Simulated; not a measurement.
Reactions of H7NOSSi2, SMILES `N[SiH2][SiH](O)S`.

Calculated with an electronic-structure code (gas phase, PBE0-D4/def2-TZVP geometries, no zero-point term in ΔE). CCSD(T)/CBS adds triple-zeta CCSD(T) − MP2 to the extrapolated MP2 energy (def2 sets, frozen cores). This one scheme is used for every species. DFT in def2-TZVPP. For Ge, Se outer-core shells are correlated without core-valence functions, which leaves a few kJ/mol of doubt a bond. Scalar relativity is left out up to krypton. Each species was taken in one conformer, which may not be the lowest.

```json
{"reaction": "`N[SiH2][SiH](O)S` + `O[SiH2][SiH3]` → `N[SiH2]O[SiH2][SiH3]` + `O[SiH2]S`", "PBE0-D4 (kJ/mol)": "-125", "HF/CBS(def2) (kJ/mol)": "-170", "CCSD(T)/CBS(def2) (kJ/mol)": "-142"}
{"reaction": "`N[SiH2][SiH](O)S` + PH₃ → `N[SiH2]P` + `O[SiH2]S`", "PBE0-D4 (kJ/mol)": "-22", "HF/CBS(def2) (kJ/mol)": "-35", "CCSD(T)/CBS(def2) (kJ/mol)": "-27"}
{"reaction": "`N[SiH2][SiH](O)S` + CH₃OH → `CO[SiH2]N` + `O[SiH2]S`", "PBE0-D4 (kJ/mol)": "-103", "HF/CBS(def2) (kJ/mol)": "-148", "CCSD(T)/CBS(def2) (kJ/mol)": "-121"}
{"reaction": "`N[SiH2][SiH](O)S` + `N[Si](O)(F)F` → `N[SiH2]O[Si](N)(F)F` + `O[SiH2]S`", "PBE0-D4 (kJ/mol)": "-122", "HF/CBS(def2) (kJ/mol)": "-169", "CCSD(T)/CBS(def2) (kJ/mol)": "-139"}
{"reaction": "`N[SiH2][SiH](O)S` + HCl → `O[SiH](S)Cl` + `N[SiH3]`", "PBE0-D4 (kJ/mol)": "-102", "HF/CBS(def2) (kJ/mol)": "-136", "CCSD(T)/CBS(def2) (kJ/mol)": "-113"}
{"reaction": "`N[SiH2][SiH](O)S` + `N[SiH](O)O` → `N[SiH2]O[SiH](N)O` + `O[SiH2]S`", "PBE0-D4 (kJ/mol)": "-124", "HF/CBS(def2) (kJ/mol)": "-164", "CCSD(T)/CBS(def2) (kJ/mol)": "-140"}
{"reaction": "`N[SiH2][SiH](O)S` + GeH₄ → `O[SiH](S)[GeH3]` + `N[SiH3]`", "PBE0-D4 (kJ/mol)": "-8", "HF/CBS(def2) (kJ/mol)": "-17", "CCSD(T)/CBS(def2) (kJ/mol)": "-14"}
{"reaction": "`N[SiH2][SiH](O)S` + PH₃ → `O[SiH](P)S` + `N[SiH3]`", "PBE0-D4 (kJ/mol)": "-25", "HF/CBS(def2) (kJ/mol)": "-35", "CCSD(T)/CBS(def2) (kJ/mol)": "-30"}
{"reaction": "`N[SiH2][SiH](O)S` + CH₃SH → `CS[SiH](O)S` + `N[SiH3]`", "PBE0-D4 (kJ/mol)": "-67", "HF/CBS(def2) (kJ/mol)": "-81", "CCSD(T)/CBS(def2) (kJ/mol)": "-76"}
{"reaction": "`N[SiH2][SiH](O)S` + H₂Se → `N[SiH2][SeH]` + `O[SiH2]S`", "PBE0-D4 (kJ/mol)": "-73", "HF/CBS(def2) (kJ/mol)": "-95", "CCSD(T)/CBS(def2) (kJ/mol)": "-82"}
```

Largest T1 diagnostic: 0.013, for PH₃.

Wall times of runs on species here (2 to 14 atoms): PBE0-D4/def2-TZVPP single point (22 runs), 0.2 to 6 s each on 2 to 4 threads, plus one NVIDIA H100 GPU for 3 of the runs; CCSD(T)/def2-TZVPP single point (22 runs), 0.25 s to 3.8 min each on 2 to 4 threads, plus one NVIDIA H100 GPU for 6 of the runs; PBE0-D4/def2-TZVP relaxation (22 runs), 0.65 s to 1.8 min each on 2 to 4 threads, plus one NVIDIA H100 GPU for 4 of the runs; PBE0-D4/def2-TZVP vibrational analysis (15 runs), 1.5 s to 2.9 min each on 2 to 4 threads. They ran on various AMD EPYC, Arm Neoverse and Intel Xeon processors (where recorded). Some hosts and some GPUs were shared with other jobs. The program was a development build.
